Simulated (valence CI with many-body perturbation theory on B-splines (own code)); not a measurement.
# Level structure of Ra LXXVI

Level of theory: valence CI with perturbative core correlation (CI+MBPT): three valence electrons over a frozen Dirac-Fock core [Ne], radial functions for each j: 11 s, 11 p, 10 d, 8 f, 5 g, 2 h, with the one-electron correlation potential Σ1 (screened to all orders), the two-electron term Σ2, the three-electron term Σ3, Breit, model QED; selected single and double excitations, second order for the rest, scaled by the run's own slope (own B-spline code, finite nucleus).

The last digits are not significant, and no measured levels were compared; by estimate large intervals hold to a few tenths of a per cent, small ones and those within an open d or f shell to about a per cent.

Levels 1 to 45 of 156, with energies above the lowest level, (3s^2 3p1/2) J=1/2. "Leading %" is the weight of the configuration and term that name the level; weights of strongly mixed levels are sums over their largest components and can fall short, so below about 35 % the name and the second component can differ from the true leading terms, or belong to a minority configuration. In the jj column 3d3/2^4 stands for four electrons in 3d with j = 3/2. Lifetimes count E1, E2, E3, M1 and M2 decay at the calculated energies, and are blank where another channel may lead or the interval is too uncertain; long ones can be off by a factor of two.

```csv
No.,Configuration,Term,J,E (eV),Leading %,Leading jj,Second component,Lifetime
1,3s²3p,²P°,1/2,0.0,100,3s^2 3p1/2 (100 %),,
2,3s3p²,⁴P,1/2,224.5,49,3s 3p1/2^2 (100 %),32 % 3s3p² ²S,15.5 ps
3,3s²3p,²P°,3/2,844.2,99,3s^2 3p3/2 (99 %),,159 ps
4,3s3p²,⁴P,3/2,1028.9,87,3s 3p1/2 3p3/2 (99 %),10 % 3s3p² ²D,12.8 ps
5,3s3p²,²D,5/2,1052.4,64,3s 3p1/2 3p3/2 (99 %),36 % 3s3p² ⁴P,40.9 ps
6,3s3p²,²D,3/2,1075.1,42,3s 3p1/2 3p3/2 (74 %),29 % 3s3p² ²P,363 fs
7,3s3p²,²P,1/2,1090.4,68,3s 3p1/2 3p3/2 (100 %),31 % 3s3p² ⁴P,73.6 fs
8,3s²3d,²D,3/2,1139.6,73,3s^2 3d3/2 (73 %),17 % 3s3p² ²D,54.0 fs
9,3s3p3d,⁴F°,3/2,1287.4,52,3s 3p1/2 3d3/2 (79 %),13 % 3s3p3d ²D°,3.25 ps
10,3p³,²P°,3/2,1306.2,28,3p1/2^2 3p3/2 (58 %),24 % 3s3p3d ⁴F°,526 fs
11,3s²3d,²D,5/2,1307.6,98,3s^2 3d5/2 (98 %),,1.45 ps
12,3s3p3d,⁴F°,5/2,1314.5,39,3s 3p1/2 3d3/2 (99 %),35 % 3s3p3d ²F°,22.7 ps
13,3s3p3d,⁴D°,1/2,1349.0,54,3s 3p1/2 3d3/2 (100 %),40 % 3s3p3d ²P°,95.3 fs
14,3s3p3d,⁴D°,3/2,1361.9,26,3s 3p1/2 3d3/2 (80 %),22 % 3s3p3d ²P°,56.1 fs
15,3s3p3d,⁴P°,5/2,1497.0,38,3s 3p1/2 3d5/2 (100 %),32 % 3s3p3d ⁴D°,1.52 ps
16,3s3p3d,²F°,7/2,1516.4,39,3s 3p1/2 3d5/2 (100 %),38 % 3s3p3d ⁴F°,1.83 ps
17,3s3p3d,²F°,5/2,1528.8,50,3s 3p1/2 3d5/2 (99 %),23 % 3s3p3d ²D°,1.64 ps
18,3s3p3d,²P°,3/2,1533.2,38,3s 3p1/2 3d5/2 (96 %),32 % 3s3p3d ²D°,714 fs
19,3p²3d,²D,3/2,1562.1,43,3p1/2^2 3d3/2 (99 %),33 % 3p²3d ⁴F,4.38 ps
20,3p²3d,²D,5/2,1765.1,36,3p1/2^2 3d5/2 (99 %),19 % 3p²3d ⁴D,1.43 ps
21,3s3p²,⁴P,5/2,1886.7,64,3s 3p3/2^2 (100 %),36 % 3s3p² ²D,307 fs
22,3s3p²,²S,1/2,1934.1,67,3s 3p3/2^2 (99 %),20 % 3s3p² ⁴P,101 fs
23,3s3p²,²P,3/2,1942.9,58,3s 3p3/2^2 (99 %),32 % 3s3p² ²D,49.9 fs
24,3p³,²D°,5/2,2126.6,56,3p1/2 3p3/2^2 (56 %),17 % 3s3p3d ²D°,202 fs
25,3p³,⁴S°,3/2,2136.2,47,3p1/2 3p3/2^2 (86 %),39 % 3p³ ²D°,73.4 fs
26,3p³,²P°,1/2,2155.8,49,3s 3p3/2 3d3/2 (50 %),37 % 3s3p3d ⁴P°,96.2 fs
27,3s3p3d,⁴D°,3/2,2159.4,42,3s 3p3/2 3d3/2 (92 %),30 % 3s3p3d ⁴P°,81.7 fs
28,3s3p3d,⁴P°,1/2,2163.1,45,3s 3p3/2 3d3/2 (68 %),31 % 3p³ ²P°,110 fs
29,3s3p3d,²F°,7/2,2168.0,44,3s 3p3/2 3d3/2 (98 %),42 % 3s3p3d ⁴F°,133 fs
30,3s3p3d,⁴D°,5/2,2169.1,28,3s 3p3/2 3d3/2 (70 %),28 % 3p³ ²D°,64.6 fs
31,3s3p3d,²D°,3/2,2205.8,57,3s 3p3/2 3d3/2 (92 %),17 % 3s3p3d ⁴P°,45.4 fs
32,3s3p3d,²F°,5/2,2219.3,60,3s 3p3/2 3d3/2 (86 %),13 % 3p³ ²D°,38.9 fs
33,3s3p3d,²P°,1/2,2228.4,57,3s 3p3/2 3d3/2 (80 %),19 % 3s3p3d ⁴D°,35.5 fs
34,3s3p3d,⁴F°,9/2,2315.6,100,3s 3p3/2 3d5/2 (100 %),,359 ps
35,3s3p3d,²D°,5/2,2343.2,45,3s 3p3/2 3d5/2 (99 %),39 % 3s3p3d ⁴P°,386 fs
36,3s3p3d,²F°,7/2,2352.7,47,3s 3p3/2 3d5/2 (98 %),44 % 3s3p3d ⁴D°,768 fs
37,3s3p3d,²D°,3/2,2358.3,44,3s 3p3/2 3d5/2 (97 %),37 % 3s3p3d ²P°,445 fs
38,3p²3d,²F,5/2,2371.4,47,3p1/2 3p3/2 3d3/2 (90 %),34 % 3p²3d ⁴F,196 fs
39,3s3p3d,²F°,7/2,2378.4,70,3s 3p3/2 3d5/2 (100 %),19 % 3s3p3d ⁴D°,82.5 fs
40,3p²3d,⁴F,3/2,2382.1,41,3p1/2 3p3/2 3d3/2 (98 %),25 % 3p²3d ⁴D,112 fs
41,3p²3d,⁴D,1/2,2385.8,80,3p1/2 3p3/2 3d3/2 (100 %),16 % 3p²3d ²P,98.3 fs
42,3s3p3d,²P°,1/2,2387.9,82,3s 3p3/2 3d5/2 (97 %),8 % 3s3p3d ⁴D°,635 fs
43,3p²3d,²G,7/2,2392.3,55,3p1/2 3p3/2 3d3/2 (98 %),25 % 3p²3d ²F,115 fs
44,3s3p3d,²P°,3/2,2402.5,73,3s 3p3/2 3d5/2 (99 %),10 % 3s3p3d ⁴P°,75.1 fs
45,3s3p3d,²D°,5/2,2404.7,61,3s 3p3/2 3d5/2 (97 %),22 % 3s3p3d ²F°,77.8 fs
```

The ionisation energy to 3s² ¹S0 of the next ion comes out as 10365 eV (NIST: 10360 ± 100 eV (theoretical)). All 156 levels together are meant to be complete up to 5063.9 eV.

The calculation behind this took 1.7 min of wall time on one thread of Arm Neoverse N1. The host was shared with other jobs.
